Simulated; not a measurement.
Consider the substitution at a C–C bond: `O=CC[SiH2]O` + NH₃ → `NC[SiH2]O` + `C=O`.

Gas-phase electronic energies from the program, PBE0-D4/def2-TZVP geometries. CCSD(T)/CBS is the MP2 limit (def2-TZVPP, def2-QZVPP) plus CCSD(T) − MP2 in def2-TZVPP, frozen cores. This one scheme is used for every species. Functionals use def2-TZVPP. B3LYP here is the variant with VWN-RPA as its local correlation; programs differ in this. Each species was taken in one conformer, which may not be the lowest.

`O=CC[SiH2]O`:

Z-matrix (Å, degrees):
```
C
C 1 1.483
Si 1 1.900 2 107.5
H 1 1.094 2 109.7 3 113.5
H 1 1.091 2 112.5 3 -123.6
O 2 1.209 1 123.5 3 -66.2
H 2 1.109 1 116.6 3 110.8
O 3 1.637 1 107.4 2 55.9
H 3 1.482 1 109.8 2 174.5
H 3 1.488 1 108.7 2 -65.9
H 8 0.965 3 114.0 1 -27.4
```

NH₃:

```xyz
4

N    -0.281    0.014   -0.015
H     0.034   -0.892    0.310
H     0.151    0.173   -0.917
H     0.095    0.705    0.621
```

`NC[SiH2]O`:

```xyz
11

N     1.082   -0.943    0.188
C    -0.200   -0.710   -0.488
Si   -0.849    0.934    0.161
O     0.412    1.991    0.096
H     1.595   -1.703   -0.241
H     0.933   -1.200    1.157
H    -0.926   -1.530   -0.399
H    -0.003   -0.576   -1.556
H    -1.327    0.747    1.563
H    -1.966    1.471   -0.656
H     1.250    1.517    0.174
```

`C=O`:

Z-matrix (Å, degrees):
```
C
O 1 1.195
H 1 1.109 2 122.0
H 1 1.109 2 122.0 3 -180.0
```

| level | ΔE (kJ/mol) |
| --- | --- |
| ωB97M-V | 93.8 |
| B3LYP | 90.7 |
| MP2/CBS(def2) | 99.8 |
| CCSD/CBS(def2) | 92.1 |

(1) What does CCSD(T)/CBS give? (Estimate.)

Largest T1 diagnostic among the species: 0.015.

## Answers

(1) The program gave: +94.3 kJ/mol. The listed levels differ from it by -0.5, -3.6, 5.5, -2.2 kJ/mol.

In def2-TZVPP, CCSD(T) changes the Hartree–Fock value by +6.4 kJ/mol (the triples alone add +2.1 kJ/mol) and MP2 changes it by +11.9 kJ/mol.

CCSD(T)/CBS has its own doubt, a few kJ/mol and more with outer-core shells, so smaller differences from it don't rank the levels.

Wall times of runs on species here (4 to 11 atoms): B97M-V/def2-TZVPP single point (3 runs), 1.1 to 11 s each on 2 threads; PBE0-D4/def2-TZVPP single point (4 runs), 0.35 to 3.3 s each on 2 to 4 threads; PBE0-D4/def2-TZVP vibrational analysis (3 runs), 4 s to 2.5 min each on 2 threads; CCSD(T)/def2-QZVPP single point (2 runs), 7 to 10 s each on 2 threads; MP2/def2-QZVPP single point (2 runs), 19 to 25 s each on 2 to 4 threads; CCSD(T)/def2-TZVPP single point (4 runs), 1 s to 6.1 min each on 2 to 4 threads. They ran on AMD EPYC 7R13 or Arm Neoverse V2 (where recorded). Some hosts were shared, and the program was a development build.
